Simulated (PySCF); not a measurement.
Isomers of C4H16N2Si2.

All values: PBE0/pcSseg-1 (PySCF) at GFN2-xTB geometries, gas phase, one conformer each.

(1) Rank by HOMO–LUMO gap, highest first.
A. `[CH3:1][N:2]([CH3:3])[SiH:4]([SiH3:5])[N:6]([CH3:7])[CH3:8]` with C1–N2–Si4–Si5 171°, N2–Si4–N6–C7 -161°
B. `[CH3:1][N:2]([CH3:3])[Si@@H:4]([CH3:5])[N:6]([CH3:7])[SiH3:8]` with C1–N2–Si4–C5 -169°, N2–Si4–N6–C7 -57°
C. `[CH3:1][C:2]([CH3:3])([CH3:4])[NH:5][SiH2:6][SiH2:7][NH2:8]` with C2–N5–Si6–Si7 -169°, N5–Si6–Si7–N8 -159°, Si6–Si7–N8–H -46° and 177°

(2) Rank by the lowest IAO charge on any atom, highest value first.
A. `[CH3:1][C:2]([CH3:3])([CH3:4])[NH:5][SiH2:6][SiH2:7][NH2:8]` with C2–N5–Si6–Si7 -169°, N5–Si6–Si7–N8 -159°, Si6–Si7–N8–H -46° and 177°
B. `[CH3:1][N:2]([CH3:3])[Si@@H:4]([CH3:5])[N:6]([CH3:7])[SiH3:8]` with C1–N2–Si4–C5 -169°, N2–Si4–N6–C7 -57°
C. `[CH3:1][CH2:2][NH:3][SiH2:4][C@H:5]([CH3:6])[NH:7][SiH3:8]` with C1–C2–N3–Si4 83°, C2–N3–Si4–C5 177°, N3–Si4–C5–C6 66°, Si4–C5–N7–Si8 -95°
D. `[CH3:1][N:2]([CH3:3])[SiH:4]([SiH3:5])[N:6]([CH3:7])[CH3:8]` with C1–N2–Si4–Si5 171°, N2–Si4–N6–C7 -161°

(3) Rank by dipole moment, highest first.
A. `[CH3:1][N:2]([CH3:3])[Si@@H:4]([CH3:5])[N:6]([CH3:7])[SiH3:8]` with C1–N2–Si4–C5 -169°, N2–Si4–N6–C7 -57°
B. `[CH3:1][CH2:2][NH:3][SiH2:4][C@H:5]([CH3:6])[NH:7][SiH3:8]` with C1–C2–N3–Si4 83°, C2–N3–Si4–C5 177°, N3–Si4–C5–C6 66°, Si4–C5–N7–Si8 -95°
C. `[CH3:1][C:2]([CH3:3])([CH3:4])[NH:5][SiH2:6][SiH2:7][NH2:8]` with C2–N5–Si6–Si7 -169°, N5–Si6–Si7–N8 -159°, Si6–Si7–N8–H -46° and 177°
D. `[CH3:1][N:2]([CH3:3])[SiH:4]([SiH3:5])[N:6]([CH3:7])[CH3:8]` with C1–N2–Si4–Si5 171°, N2–Si4–N6–C7 -161°

Results:

(1) B (7.04 eV), A (6.47 eV), C (6.24 eV).

(2) D (-0.503 e), C (-0.676 e), B (-0.772 e), A (-0.838 e).

(3) B (1.93 D), A (1.17 D), D (1.00 D), C (0.78 D).

All values together:

```json
{"SMILES": "CN(C)[SiH]([SiH3])N(C)C", "μ (D)": "1.00", "HOMO (eV)": "-6.22", "LUMO (eV)": "0.25", "lowest IAO charge (e)": "-0.503 (N)", "highest IAO charge (e)": "+0.864 (Si)", "lowest Hirshfeld charge (e)": "-0.171 (N)", "highest Hirshfeld charge (e)": "+0.329 (Si)"}
{"SMILES": "CN(C)[Si@@H](C)N(C)[SiH3]", "μ (D)": "1.17", "HOMO (eV)": "-6.26", "LUMO (eV)": "0.78", "lowest IAO charge (e)": "-0.772 (N)", "highest IAO charge (e)": "+1.117 (Si)", "lowest Hirshfeld charge (e)": "-0.257 (N)", "highest Hirshfeld charge (e)": "+0.415 (Si)"}
{"SMILES": "CCN[SiH2][C@H](C)N[SiH3]", "μ (D)": "1.93", "HOMO (eV)": "-6.33", "LUMO (eV)": "0.68", "lowest IAO charge (e)": "-0.676 (N)", "highest IAO charge (e)": "+0.856 (Si)", "lowest Hirshfeld charge (e)": "-0.242 (N)", "highest Hirshfeld charge (e)": "+0.348 (Si)"}
{"SMILES": "CC(C)(C)N[SiH2][SiH2]N", "μ (D)": "0.78", "HOMO (eV)": "-6.56", "LUMO (eV)": "-0.33", "lowest IAO charge (e)": "-0.838 (N)", "highest IAO charge (e)": "+0.606 (Si)", "lowest Hirshfeld charge (e)": "-0.322 (N)", "highest Hirshfeld charge (e)": "+0.276 (Si)"}
```

Conformers: `[CH3:1][N:2]([CH3:3])[SiH:4]([SiH3:5])[N:6]([CH3:7])[CH3:8]` with C1–N2–Si4–Si5 171°, N2–Si4–N6–C7 -161°; `[CH3:1][N:2]([CH3:3])[Si@@H:4]([CH3:5])[N:6]([CH3:7])[SiH3:8]` with C1–N2–Si4–C5 -169°, N2–Si4–N6–C7 -57°; `[CH3:1][CH2:2][NH:3][SiH2:4][C@H:5]([CH3:6])[NH:7][SiH3:8]` with C1–C2–N3–Si4 83°, C2–N3–Si4–C5 177°, N3–Si4–C5–C6 66°, Si4–C5–N7–Si8 -95°; `[CH3:1][C:2]([CH3:3])([CH3:4])[NH:5][SiH2:6][SiH2:7][NH2:8]` with C2–N5–Si6–Si7 -169°, N5–Si6–Si7–N8 -159°, Si6–Si7–N8–H -46° and 177°.

Timing: 4 timed runs behind this (PBE0/pcSseg-1 NMR shielding; inputs of 24 atoms) needed 84 s to 2.6 min of wall time each, on one thread of Arm Neoverse N1 or Intel Xeon at 2.5 GHz. The hosts were shared with other jobs.
